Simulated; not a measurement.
B2(Cl)4 (B₂Cl₄). Charge 0, multiplicity 1. Geometry relaxed at PBE0-D4/def2-SVP.

```
atom   x (Å)   y (Å)   z (Å)
  B1   0.575   0.410  -0.467
 Cl2   1.960   1.155   0.297
 Cl3   0.388   0.524  -2.200
  B4  -0.576  -0.411   0.466
 Cl5  -0.307  -2.074   0.932
 Cl6  -2.040   0.396   0.972
```

Problem. Estimate the harmonic wavenumbers at RKS PBE0-D4/def2-SVP (unscaled). Is this a minimum?

Solution. 21, 88, 93, 172, 291, 408, 473, 496, 751, 957, 958, 1185 cm⁻¹. Yes, no mode is imaginary beyond noise. Zero-point energy 35.3 kJ/mol. Hardware: 2 threads of AMD EPYC 7R13 on a shared host. Wall time 62 s.
